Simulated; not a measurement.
Reactions of F₂H₄OSiSn, SMILES `[OH][Sn]([F])([F])[SiH3]`.

Computed with an electronic-structure code on PBE0-D4/def2-TZVP structures; ΔE is electronic, products minus reactants. CCSD(T)/CBS is the MP2 limit (def2-TZVPP, def2-QZVPP) plus CCSD(T) − MP2 in def2-TZVPP, frozen cores. This one scheme is used for every species. DFT in def2-TZVPP. B3LYP here is the variant with VWN-RPA as its local correlation; programs differ in this. No spin–orbit coupling; open shells (•) take unrestricted orbitals. def2 core potentials past Kr. For Ge, In, Nb, Se, Sn outer-core shells are correlated without core-valence functions, which leaves a few kJ/mol of doubt a bond. Scalar relativity is left out up to krypton. One conformer a species, not always the lowest.

```json
{"reaction": "`[OH][Sn]([F])([F])[SiH3]` → `[OH]`• + `[F][Sn]([F])[SiH3]`•", "B3LYP-D4 (eV)": "3.72", "r2SCAN-D4 (eV)": "3.79", "CCSD(T)/CBS(def2) (eV)": "4.18"}
{"reaction": "`[OH][Sn]([F])([F])[SiH3]` + `COC[SeH]` → `C[O][Sn]([OH])([F])[F]` + `[SiH3]C[SeH]`", "B3LYP-D4 (eV)": "-0.17", "r2SCAN-D4 (eV)": "-0.20", "CCSD(T)/CBS(def2) (eV)": "-0.35"}
{"reaction": "`[OH][Sn]([F])([F])[SiH3]` + `O[SiH](O)S` → `O[SiH](O)S[SiH3]` + `[OH][SnH]([F])[F]`", "B3LYP-D4 (eV)": "-0.16", "r2SCAN-D4 (eV)": "-0.21", "CCSD(T)/CBS(def2) (eV)": "-0.21"}
{"reaction": "`[OH][Sn]([F])([F])[SiH3]` + `[OH][In]([SH])[Cl]` → `[SiH3][O][In]([SH])[Cl]` + `[OH][SnH]([F])[F]`", "B3LYP-D4 (eV)": "-0.52", "r2SCAN-D4 (eV)": "-0.51", "CCSD(T)/CBS(def2) (eV)": "-0.59"}
{"reaction": "`[OH][Sn]([F])([F])[SiH3]` + `NB[SeH]` → `NB[Se][SiH3]` + `[OH][SnH]([F])[F]`", "B3LYP-D4 (eV)": "-0.09", "r2SCAN-D4 (eV)": "-0.14", "CCSD(T)/CBS(def2) (eV)": "-0.16"}
{"reaction": "`[OH][Sn]([F])([F])[SiH3]` + `COCN` → `NCOC[SiH3]` + `[OH][SnH]([F])[F]`", "B3LYP-D4 (eV)": "0.72", "r2SCAN-D4 (eV)": "0.71", "CCSD(T)/CBS(def2) (eV)": "0.68"}
{"reaction": "`[OH][Sn]([F])([F])[SiH3]` + `[CH3][Nb]([OH])([F])=[S]` → `[CH3][Sn]([F])([F])[SiH3]` + `[OH][Nb]([OH])([F])=[S]`", "B3LYP-D4 (eV)": "-1.12", "r2SCAN-D4 (eV)": "-1.13", "CCSD(T)/CBS(def2) (eV)": "-1.05"}
{"reaction": "`[OH][Sn]([F])([F])[SiH3]` + `N[CH2][GeH2][OH]` → `[OH][Sn]([OH])([F])[F]` + `N[CH2][GeH2][SiH3]`", "B3LYP-D4 (eV)": "0.46", "r2SCAN-D4 (eV)": "0.39", "CCSD(T)/CBS(def2) (eV)": "0.38"}
{"reaction": "`[OH][Sn]([F])([F])[SiH3]` + `C[SeH]` → `C[Se][SiH3]` + `[OH][SnH]([F])[F]`", "B3LYP-D4 (eV)": "-0.11", "r2SCAN-D4 (eV)": "-0.16", "CCSD(T)/CBS(def2) (eV)": "-0.17"}
{"reaction": "`[OH][Sn]([F])([F])[SiH3]` + `[CH3][Al]([F])[F]` → `[F][Sn]([F])([F])[SiH3]` + `[CH3][Al]([OH])[F]`", "B3LYP-D4 (eV)": "0.18", "r2SCAN-D4 (eV)": "0.17", "CCSD(T)/CBS(def2) (eV)": "0.23"}
```

Largest T1 diagnostic: 0.023, for `[OH][Nb]([OH])([F])=[S]`.

Wall times of runs on species here (2 to 14 atoms): PBE0-D4/def2-TZVPP single point (26 runs), 0.41 to 7 s each on 2 to 4 threads; B3LYP-D4/def2-TZVPP single point (26 runs), 0.36 to 10 s each on 2 to 4 threads; CCSD(T)/def2-QZVPP single point (3 runs), 2.7 to 47 s each on 2 threads, plus one NVIDIA H100 GPU for 2 of the runs; MP2/def2-QZVPP single point (23 runs), 3.4 to 42 s each on 2 to 4 threads, plus one NVIDIA H100 GPU for 3 of the runs; PBE0-D4/def2-TZVP vibrational analysis (18 runs), 2.7 s to 4.3 min each on 2 to 4 threads, plus one NVIDIA H100 GPU for one of the runs; CCSD(T)/def2-TZVPP single point (26 runs), 1.1 s to 7.6 min each on 2 to 4 threads, plus one NVIDIA H100 GPU for 5 of the runs. They ran on various AMD EPYC, Arm Neoverse and Intel Xeon processors (where recorded). Some hosts and some GPUs were shared, and the program was a development build.
